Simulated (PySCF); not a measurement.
Radial density of U⁷⁶⁺ (uranium, charge +76)

M06-2X, [Ne] 3s2 3p4, high-spin 3P determinant. Computed with PySCF 2.14 in an uncontracted even-tempered set (16 s from 25 bohr⁻², ratio 2.5; 10 p from 33 bohr⁻², ratio 2.5; 4 d from 130 bohr⁻², ratio 2.7; 4 f from 200 bohr⁻², ratio 2.7), with no relativity, point nucleus.

```tsv
r (bohr)	4πr²ρ (e/bohr)	4πr²(ρα − ρβ)
0.000266	0.4739	0.0000
0.000447	1.297	0.0000
0.000751	3.469	0.0000
0.00126	8.932	0.0001
0.00213	21.57	0.0018
0.00358	46.75	0.0158
0.00601	84.76	0.1080
0.0101	115.7	0.5964
0.0170	111.2	2.4472
0.0286	114.6	5.8816
0.0481	146.4	3.9827
0.0810	71.74	1.4129
0.136	54.86	16.9388
0.229	14.32	4.3821
0.385	0.1485	0.0368
```

A non-relativistic calculation at this Z misses sizeable relativistic shifts. Spin-orbit coupling is strong in this species (close to jj coupling), so the high-spin LS determinant is a model state, not a physical level.
